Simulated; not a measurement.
Two isomers of CH5FOSSi: A = `OC(F)[SiH2]S`, B = `OC(F)S[SiH3]`.

Calculated with an electronic-structure code (gas phase, PBE0-D4/def2-TZVP geometries, no zero-point term in ΔE). CCSD(T)/CBS adds triple-zeta CCSD(T) − MP2 to the extrapolated MP2 energy (def2 sets, frozen cores). Functionals use def2-TZVPP. B3LYP here is the variant with VWN-RPA as its local correlation; programs differ in this. One conformer a species, not always the lowest.

A:

Z-matrix (Å, degrees):
```
C
F 1 1.403
Si 1 1.914 2 106.5
O 1 1.370 2 110.3 3 -122.4
H 1 1.094 2 106.2 3 121.9
S 3 2.141 1 105.4 2 -75.6
H 3 1.482 1 111.1 2 46.5
H 3 1.482 1 110.5 2 170.8
H 4 0.969 1 108.5 2 79.1
H 6 1.345 3 93.7 1 66.2
```

B:

```xyz
10

O    -1.2989   -0.2202   -1.0943
C    -0.4872   -1.1677   -0.5501
F    -0.3631   -2.2447   -1.3864
S     1.2272   -0.5954   -0.2374
Si    0.7417    1.1044    0.9689
H    -0.8423    0.1847   -1.8424
H    -0.9523   -1.5098    0.3753
H     0.2063    2.2320    0.1672
H    -0.2544    0.7145    1.9991
H     2.0229    1.5022    1.5999
```

(1) Which isomer does CCSD(T)/CBS put lower? Give the gap. (Best estimate.)

(2) Give E(B) − E(A) in kJ/mol with MP2/def2-TZVPP, B3LYP, r2SCAN-D4, B2PLYP, CCSD(T)/def2-TZVPP, ωB97M-V, PBE-D4. (An estimate is asked.)

Largest T1 diagnostic: 0.012.

Answers

(1) The calculation gave: A, by 22.3 kJ/mol.

(2) The calculation gave: MP2/def2-TZVPP 20.8, B3LYP 23.7, r2SCAN-D4 21.1, B2PLYP 22.6, CCSD(T)/def2-TZVPP 22.2, ωB97M-V 23.5, PBE-D4 23.3. None reverses the order clearly.

In def2-TZVPP, CCSD(T) changes the Hartree–Fock value by +5.2 kJ/mol (the triples alone add −0.8 kJ/mol) and MP2 changes it by +3.8 kJ/mol.

Wall times of runs on species here (10 atoms): PBE-D4/def2-TZVPP single point (2 runs), 2 to 3.2 s each; PBE0-D4/def2-TZVPP single point (2 runs), 2.5 to 4.6 s each; B97M-V/def2-TZVPP single point, 10 s; wB97M-V/def2-TZVPP single point (2 runs), 9.5 to 15 s each; CCSD(T)/def2-TZVPP single point (2 runs), 2.1 to 3.1 min each; PBE0-D4/def2-TZVP vibrational analysis, 2.7 min. They ran on 4 threads of Arm Neoverse V1 or Arm Neoverse V2. The hosts were shared, and the program was a development build.
